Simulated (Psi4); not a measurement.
FIn, charge +1, doublet, geometry from GFN2-xTB (such geometries of metal compounds can be far from the true shape) (a state made from the parent by changing its charge; the spin is typed, not shown lowest) (all electrons, no relativity).

The Psi4 input:
```
memory 2 GB

molecule mol {
1 2
  In   -0.000000   -0.000000   -0.354956
  F     0.000000    0.000000    1.932536
}

set basis 3-21g
set reference uks
set scf_type pk

energy('b3lyp')
print_variables()
```

Question: What does this run give for the total energy, number of basis functions, nuclear repulsion energy, <S^2>?

Answer: 
The total energy is -5816.5635 Eh and the number of basis functions is 42. The nuclear repulsion energy is 102.0188 Eh. The <S^2> comes out as 0.751.

These values belong to the state on which the SCF converged, which isn't shown to be the lowest.
